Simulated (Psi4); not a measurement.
C2H10Al2, singlet, geometry from GFN2-xTB (such geometries of metal compounds can be far from the true shape); CCSD(T)/STO-3G (Psi4 1.11).

Psi4 was given this input:
```
memory 2 GB

molecule {
0 1
Al    1.28736537   -0.01642584    0.22825477
Al   -1.29083694    0.01525372    0.20781473
C     0.02296813    1.65687461   -0.32912975
H     0.89539828    2.29703449   -0.10511443
H    -0.83691170    2.31832018   -0.11884823
H     0.03035899    1.54625732   -1.43281829
H     1.69750573   -0.02562045    1.72313156
H     2.40877121   -0.02718069   -0.84858799
C    -0.01765425   -1.65508046   -0.33835543
H    -0.89351296   -2.29639794   -0.13170284
H     0.83879701   -2.31768363   -0.11796905
H    -0.00747711   -1.53853160   -1.44141118
H    -1.72472561    0.01643009    1.69600003
H    -2.39495672    0.03184494   -0.88667205
}

set {
  basis sto-3g
}

energy('ccsd(t)')
print_variables()
```

**Question.** Predict the main parts of the log of this Psi4 run.

**Answer.** 
```
   => Loading Basis Set <=

    Name: STO-3G
    Role: ORBITAL
    Keyword: BASIS

         ---------------------------------------------------------
                                   SCF
               by Justin Turney, Rob Parrish, Andy Simmonett
                          and Daniel G. A. Smith
                              RHF Reference
         ---------------------------------------------------------

  ==> Geometry <==

    Molecular point group: c1
    Full point group: C1

    Geometry (in Angstrom), charge = 0, multiplicity = 1:

       Center              X                  Y                   Z               Mass
    ------------   -----------------  -----------------  -----------------  -----------------
         AL           1.287553360811    -0.016362368764     0.204640966652    26.981538530000
         AL          -1.290648949189     0.015317191236     0.184200926652    26.981538530000
         C            0.023156120811     1.656938081236    -0.352743553348    12.000000000000
         H            0.895586270811     2.297097961236    -0.128728233348     1.007825032230
         H           -0.836723709189     2.318383651236    -0.142462033348     1.007825032230
         H            0.030546980811     1.546320791236    -1.456432093348     1.007825032230
         H            1.697693720811    -0.025556978764     1.699517756652     1.007825032230
         H            2.408959200811    -0.027117218764    -0.872201793348     1.007825032230
         C           -0.017466259189    -1.655016988764    -0.361969233348    12.000000000000
         H           -0.893324969189    -2.296334468764    -0.155316643348     1.007825032230
         H            0.838985000811    -2.317620158764    -0.141582853348     1.007825032230
         H           -0.007289119189    -1.538468128764    -1.465024983348     1.007825032230
         H           -1.724537619189     0.016493561236     1.672386226652     1.007825032230
         H           -2.394768729189     0.031908411236    -0.910285853348     1.007825032230

  Running in c1 symmetry.

  Rotational constants: A =      0.15479  B =      0.13266  C =      0.08331 [cm^-1]
  Rotational constants: A =   4640.56085  B =   3977.13639  C =   2497.68525 [MHz]
  Nuclear repulsion =  210.896521508246337

  Charge       = 0
  Multiplicity = 1
  Electrons    = 48
  Nalpha       = 24
  Nbeta        = 24

  ==> Algorithm <==

  SCF Algorithm Type is PK.
  DIIS enabled.
  MOM disabled.
  Fractional occupation disabled.
[...]
  @RHF Final Energy:  -558.62557662418476
    Total Energy =                       -558.6255766241847596
[...]
             21   5         0.0057185519

    Largest TIjAb Amplitudes:
     22  22   1   1        -0.0638809796
     18  18   7   7        -0.0392807898
     17  17   7   7        -0.0322841569
     20  20   4   4        -0.0322148058
     16  16   8   8        -0.0303216919
     17  18   9   7        -0.0297015540
     18  17   7   9        -0.0297015540
     23  23   4   4        -0.0294307278
     21  21   5   5        -0.0287506186
     17  18   7   9        -0.0285827549

    SCF energy       (wfn)                    = -558.625576624184760
    Reference energy (file100)                = -558.625576624185328

    Opposite-spin MP2 correlation energy      =   -0.178675998178464
    Same-spin MP2 correlation energy          =   -0.024397342335620
    Singles MP2 correlation energy            =   -0.000000000000000
    MP2 correlation energy                    =   -0.203073340514085
      * MP2 total energy                      = -558.828649964699366

    Opposite-spin CCSD correlation energy     =   -0.242679929077497
    Same-spin CCSD correlation energy         =   -0.021377115045037
    Singles CCSD correlation energy           =    0.000000000000000
    CCSD correlation energy                   =   -0.264057044122534
      * CCSD total energy                     = -558.889633668307852

            **************************
            *                        *
            *        CCTRIPLES       *
            *                        *
            **************************

    Wave function   =    CCSD_T
    Reference wfn   =      RHF

    Nuclear Rep. energy (wfn)                =  210.896521508246337
    SCF energy          (wfn)                = -558.625576624184760
    Reference energy    (file100)            = -558.625576624185328
    CCSD energy         (file100)            =   -0.264057044122534
    Total CCSD energy   (file100)            = -558.889633668307852

    Number of ijk index combinations:             2600
    Approx. words needed per explicit thread:           10976
    Number of threads for explicit ijk threading:    1

    MKL num_threads set to 1 for explicit threading.

    (T) energy                                =   -0.003467745306698
      * CCSD(T) total energy                  = -558.893101413614545

  Variable Map:
  ----------------------------------------------------------------------------
[...]
  Array Variable Map:
  ----------------------------------------------------------------------------
[...]
[...]
```
